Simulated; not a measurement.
Values are calculated unless marked as measured or tabulated.
All-electron atom: Am in [Rn] 5f7 7s2.

Level of theory: Dirac Kohn-Sham, LDA (Slater exchange, Perdew-Wang correlation), spin-unpolarised, spherical densities, point nucleus; open shells fill j = l - 1/2 first (a radial shooting solver on a logarithmic mesh with Libxc functionals).

Energy parts (eV):
part                       energy
total                  -830108.53
kinetic                1038028.65
electron-nucleus      -2163090.28
Hartree                 308378.14
exchange-correlation    -13425.05

Orbitals (lengths in bohr, moments of r in powers of bohr; <r^-3> diverges for s and p1/2):
\begin{tabular}{lrrrr}
orbital & occ. & eigenvalue (eV) & <r^-3> & <r^4> \\ \hline
1s1/2 & 2 & -125244.3 & - & 1.645e-07 \\
2s1/2 & 2 & -23677.63 & - & 0.00002196 \\
2p1/2 & 2 & -22852.68 & - & 0.00001245 \\
2p3/2 & 4 & -18358.30 & 39710 & 0.00002485 \\
3s1/2 & 2 & -6036.108 & - & 0.0007808 \\
3p1/2 & 2 & -5661.715 & - & 0.0006587 \\
3p3/2 & 4 & -4617.401 & 9984 & 0.001089 \\
3d3/2 & 4 & -4032.897 & 1784 & 0.0006829 \\
3d5/2 & 6 & -3824.968 & 1346 & 0.0007869 \\
4s1/2 & 2 & -1564.222 & - & 0.01561 \\
4p1/2 & 2 & -1394.242 & - & 0.01577 \\
4p3/2 & 4 & -1117.290 & 2681 & 0.02482 \\
4d3/2 & 4 & -849.2156 & 452.9 & 0.02552 \\
4d5/2 & 6 & -798.8718 & 332.2 & 0.02886 \\
4f5/2 & 6 & -445.6366 & 83.71 & 0.02904 \\
4f7/2 & 8 & -432.1531 & 78.01 & 0.03080 \\
5s1/2 & 2 & -350.9492 & - & 0.2695 \\
5p1/2 & 2 & -283.2767 & - & 0.3193 \\
5p3/2 & 4 & -214.7611 & 659.8 & 0.5100 \\
5d3/2 & 4 & -116.2102 & 93.31 & 0.8381 \\
5d5/2 & 6 & -106.0411 & 67.25 & 0.9646 \\
5f5/2 & 6 & -2.9163 & 7.545 & 16.38 \\
5f7/2 & 1 & -1.7790 & 6.687 & 24.43 \\
6s1/2 & 2 & -50.5410 & - & 6.749 \\
6p1/2 & 2 & -30.9965 & - & 11.37 \\
6p3/2 & 4 & -20.3804 & 95.38 & 22.30 \\
7s1/2 & 2 & -4.0594 & - & 541.7 \\
\end{tabular}

The highest occupied level is 5f7/2 at -1.779 eV. Summed over all electrons, <r^2> = 95.46 bohr^2, which gives a Langevin (diamagnetic) susceptibility term of -75.6 x 10^-6 cm^3/mol. The density falls to 0.001 e/bohr^3 at r = 5.18 bohr.

Time and hardware: the run behind this took 0.31 s of wall time on one thread (processor not recorded).
